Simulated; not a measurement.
A set of 12 reactions (substitution), with CCSD(T)/CBS values in kJ/mol:

```tsv
reaction	ΔE
`NC([SiH3])[SiH3]` + CH₃NH₂ → `CNC(N)[SiH3]` + SiH₄	42.2
`C=C[N](C)[GeH3]` + `S[Si]S` → `CS[Si]S` + `C=C[NH][GeH3]`	-12.3
`C=C=C(C)O` + `NB(F)S` → `CNB(F)S` + `C=C=CO`	54.4
`C=C(S)CC` + H–F → `C=C(F)S` + `CC`	61.6
`[SiH3]O[CH2][SnH3]` + H–F → `FCO[SiH3]` + `[SnH4]`	21.6
`C=C[CH2][In]([F])[F]` + `OCO` → `C=COCO` + `[CH3][In]([F])[F]`	22.3
`CC(C)(N)F` + `C=N` → `C=NC(C)(N)F` + CH₄	-15.7
`CC(Br)CCBr` + HCl → `CC(Cl)Br` + `CCBr`	44.0
`BC[SiH2]SC` + `O[SiH3]` → `BCO[SiH3]` + `CS[SiH3]`	122.3
`[AlH2][NH][SiH2]CCl` + NH₃ → `NC[SiH2][NH][AlH2]` + HCl	38.3
`C=[C](N)[GaH2]` + H₂S → `C=C(N)S` + `[GaH3]`	46.1
`C=C(N)CO` + HBr → `C=C(N)CBr` + H₂O	-44.3
```

Program: an electronic-structure code. Geometries: PBE0-D4/def2-TZVP. ΔE: electronic, gas phase. CBS: MP2 limit from def2 TZ/QZ plus the TZ coupled-cluster correction, frozen cores. This one scheme is used for every species. DFT in def2-TZVPP. B3LYP here is the variant with VWN-RPA as its local correlation; programs differ in this. Elements past krypton have def2 core potentials. For Br, Ga, Ge, In, Sn outer-core shells are correlated without core-valence functions, which leaves a few kJ/mol of doubt a bond. Scalar relativity is left out up to krypton. Each species was taken in one conformer, which may not be the lowest. Close contacts that the SMILES don't draw, and that count in the energies: S···B 2.10 Å in `BC[SiH2]SC`; Cl···Al 2.61 Å in `[AlH2][NH][SiH2]CCl`.

(1) Give the mean, mean absolute and largest difference (level minus CCSD(T)/CBS, kJ/mol) for: PBE-D4, PBE0-D4, B3LYP-D4, ωB97M-V, B2PLYP, r2SCAN, PBE0, HF/def2-TZVPP, MP2/def2-TZVPP, SCS-MP2/def2-TZVPP, HF/def2-QZVPP, MP2/def2-QZVPP, SCS-MP2/def2-QZVPP, MP2/CBS(def2). (Best estimate.)

The largest T1 diagnostic in the set is 0.016, for `[CH3][In]([F])[F]` (customary mark 0.02).

CCSD(T)/CBS is a level of theory with its own doubt, and the functionals carry their triple-zeta basis error, so these figures describe this set and don't rank the functionals.

Answers

(1) The program gave:
```csv
level,mean,mean absolute,largest
PBE-D4,-5.2,8.7,-21.0
PBE0-D4,-3.8,6.9,-15.1
B3LYP-D4,-7.6,8.9,-20.6
ωB97M-V,-4.6,6.5,-20.0
B2PLYP,-7.8,9.1,-20.1
r2SCAN,-7.0,9.9,-27.0
PBE0,-6.4,8.6,-22.3
HF/def2-TZVPP,-16.6,20.0,-75.7
MP2/def2-TZVPP,1.3,3.9,13.2
SCS-MP2/def2-TZVPP,-3.2,3.8,-9.4
HF/def2-QZVPP,-16.6,19.9,-76.3
MP2/def2-QZVPP,2.6,4.7,15.2
SCS-MP2/def2-QZVPP,-1.9,2.1,-6.0
MP2/CBS(def2),3.6,5.9,17.0
```

Wall-clock times of runs on species here (2 to 15 atoms): PBE-D4/def2-TZVPP single point (46 runs), 0.2 to 3.8 s each on 2 to 4 threads, plus one NVIDIA H100 GPU for one of the runs; B97M-V/def2-TZVPP single point (37 runs), 0.45 to 13 s each on 2 to 4 threads, plus one NVIDIA H100 GPU for one of the runs; PBE0-D4/def2-TZVP relaxation (46 runs), 0.6 s to 3.1 min each on 2 to 4 threads, plus one NVIDIA H100 GPU for one of the runs; PBE0-D4/def2-TZVP vibrational analysis (37 runs), 0.8 s to 5.3 min each on 2 to 4 threads, plus one NVIDIA H100 GPU for one of the runs. They ran on various AMD EPYC, Arm Neoverse and Intel Xeon processors (where recorded). Some hosts and some GPUs were shared, and the program was a development build.
